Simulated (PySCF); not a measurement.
Someone meant to run CAMB3LYP/pcseg-1 (PySCF) on CH₃Li, singlet, geometry from GFN2-xTB (such geometries of metal compounds can be far from the true shape).

The PySCF input:
```python
from pyscf import gto, scf, dft

mol = gto.Mole()
mol.atom = '''
Li   -1.06016004   -0.63223328   -0.93043488
C     0.25388465    0.15140575    0.22281837
H     0.80848215   -0.58431615    0.81388903
H    -0.16854159    0.84826251    0.95369206
H     1.01723164    0.72431898   -0.31318668
H     1.01723164    0.72431898   -0.31318668
'''
mol.basis = 'pcseg-1'
mol.verbose = 4
mol.build()

mf = dft.RKS(mol)
mf.xc = 'camb3lyp'
mf.kernel()
```

What the program printed (banner, timings and long lists left out):

```
Traceback (most recent call last):
  File "input.py", line 14, in <module>
  File "site-packages/pyscf/gto/mole.py", line 2604, in build
  File "site-packages/pyscf/gto/mole.py", line 2392, in nelec
RuntimeError: Electron number 13 and spin 0 are not consistent
Note mol.spin = 2S = Nalpha - Nbeta, not 2S+1
```

Diagnose this run.

The line of atom 5 was pasted twice. The program stops before any SCF cycle: `RuntimeError: Electron number 13 and spin 0 are not consistent`. Mend: delete the second copy.
```diff
-H     1.01723164    0.72431898   -0.31318668
 '''
```
The mended run converges to -47.34349 Eh.
